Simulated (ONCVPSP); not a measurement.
Logarithmic derivatives: W, ONCV

ONCVPSP 4.0.1 input, shortened (lines: element, Z, core and valence counts, functional; n l f; lmax; l rc ep ncon nbas qcut; lloc lpopt rc5 dvloc0; l nproj debl; icmod fcfact rcfact), PBE, scalar-relativistic:

```
  W 74.00   10    3        4      upf
    1    0    2.00
    2    0    2.00
    2    1    6.00
    3    0    2.00
    3    1    6.00
    3    2   10.00
    4    0    2.00
    4    1    6.00
    4    2   10.00
    4    3   14.00
    5    0    2.00
    5    1    6.00
    5    2    3.00
    2
    0    1.65    0.00    4    8   11.90
    1    1.65    0.00    4    7   12.30
    2    2.60    0.00    4    8    7.50
    0    5    1.65    0.00
    0    0    3.00
    1    1    1.40
    2    3    2.80
    3    3.50    1.35
```

The phase is arctan(r·R′/R) of the radial function R(r), unwrapped; energies in Ha, scanned from -5 to 5 Ha. A pole is an energy at which the radial function vanishes at the test radius. The pseudo phase is shifted by a multiple of π to meet the all-electron one at the reference energy, and phase errors are pseudo minus all-electron; the curves can meet again beyond the range given. Levels narrower than the energy grid can be missing from the lists of poles.

```json
{"channel": "s", "radius (bohr)": "1.67", "reference energy (Ha)": "-3.97", "poles, all-electron": "-3.44", "poles, pseudo": "-3.45, 4.82", "unbroken range about the reference energy with phases within 0.05 rad": "below -1.2", "phase error 1 Ha above the reference energy (rad)": "-0.005"}
{"channel": "p", "radius (bohr)": "1.67", "reference energy (Ha)": "-2.64", "poles, all-electron": "-1.68", "poles, pseudo": "-1.70", "unbroken range about the reference energy with phases within 0.05 rad": "below 0.5", "phase error 1 Ha above the reference energy (rad)": "-0.003"}
{"channel": "d", "radius (bohr)": "2.63", "reference energy (Ha)": "-1.14", "poles, all-electron": "-0.91, 2.32", "poles, pseudo": "-0.91, 2.32", "unbroken range about the reference energy with phases within 0.05 rad": "the whole range", "phase error 1 Ha above the reference energy (rad)": "-0.001"}
```

Phases in the d channel:

```json
{"E (Ha)": "-4.96", "all-electron": "1.415", "pseudo": "1.415"}
{"E (Ha)": "-4.72", "all-electron": "1.410", "pseudo": "1.410"}
{"E (Ha)": "-4.48", "all-electron": "1.403", "pseudo": "1.403"}
{"E (Ha)": "-4.24", "all-electron": "1.396", "pseudo": "1.396"}
{"E (Ha)": "-4.00", "all-electron": "1.388", "pseudo": "1.388"}
{"E (Ha)": "-3.76", "all-electron": "1.378", "pseudo": "1.378"}
{"E (Ha)": "-3.52", "all-electron": "1.367", "pseudo": "1.367"}
{"E (Ha)": "-3.28", "all-electron": "1.354", "pseudo": "1.354"}
{"E (Ha)": "-3.04", "all-electron": "1.338", "pseudo": "1.338"}
{"E (Ha)": "-2.80", "all-electron": "1.318", "pseudo": "1.318"}
{"E (Ha)": "-2.56", "all-electron": "1.291", "pseudo": "1.291"}
{"E (Ha)": "-2.32", "all-electron": "1.254", "pseudo": "1.254"}
{"E (Ha)": "-2.08", "all-electron": "1.198", "pseudo": "1.198"}
{"E (Ha)": "-1.84", "all-electron": "1.097", "pseudo": "1.097"}
{"E (Ha)": "-1.60", "all-electron": "0.847", "pseudo": "0.847"}
{"E (Ha)": "-1.36", "all-electron": "-0.202", "pseudo": "-0.202"}
{"E (Ha)": "-1.12", "all-electron": "-1.310", "pseudo": "-1.310"}
{"E (Ha)": "-0.88", "all-electron": "-1.592", "pseudo": "-1.592"}
{"E (Ha)": "-0.64", "all-electron": "-1.736", "pseudo": "-1.736"}
{"E (Ha)": "-0.40", "all-electron": "-1.869", "pseudo": "-1.869"}
{"E (Ha)": "-0.16", "all-electron": "-2.060", "pseudo": "-2.061"}
{"E (Ha)": "0.08", "all-electron": "-2.457", "pseudo": "-2.458"}
{"E (Ha)": "0.32", "all-electron": "-3.325", "pseudo": "-3.326"}
{"E (Ha)": "0.56", "all-electron": "-4.036", "pseudo": "-4.037"}
{"E (Ha)": "0.80", "all-electron": "-4.327", "pseudo": "-4.327"}
{"E (Ha)": "1.04", "all-electron": "-4.465", "pseudo": "-4.465"}
{"E (Ha)": "1.28", "all-electron": "-4.546", "pseudo": "-4.546"}
{"E (Ha)": "1.52", "all-electron": "-4.601", "pseudo": "-4.601"}
{"E (Ha)": "1.76", "all-electron": "-4.642", "pseudo": "-4.642"}
{"E (Ha)": "2.00", "all-electron": "-4.675", "pseudo": "-4.675"}
{"E (Ha)": "2.24", "all-electron": "-4.703", "pseudo": "-4.703"}
{"E (Ha)": "2.48", "all-electron": "-4.730", "pseudo": "-4.730"}
{"E (Ha)": "2.72", "all-electron": "-4.756", "pseudo": "-4.756"}
{"E (Ha)": "2.96", "all-electron": "-4.784", "pseudo": "-4.784"}
{"E (Ha)": "3.20", "all-electron": "-4.817", "pseudo": "-4.817"}
{"E (Ha)": "3.44", "all-electron": "-4.858", "pseudo": "-4.859"}
{"E (Ha)": "3.68", "all-electron": "-4.917", "pseudo": "-4.918"}
{"E (Ha)": "3.92", "all-electron": "-5.016", "pseudo": "-5.016"}
{"E (Ha)": "4.16", "all-electron": "-5.223", "pseudo": "-5.224"}
{"E (Ha)": "4.40", "all-electron": "-5.839", "pseudo": "-5.841"}
{"E (Ha)": "4.64", "all-electron": "-6.961", "pseudo": "-6.961"}
{"E (Ha)": "4.88", "all-electron": "-7.412", "pseudo": "-7.412"}
```

Time and hardware: the ONCVPSP run behind this took 5.5 s on one thread (processor not recorded).
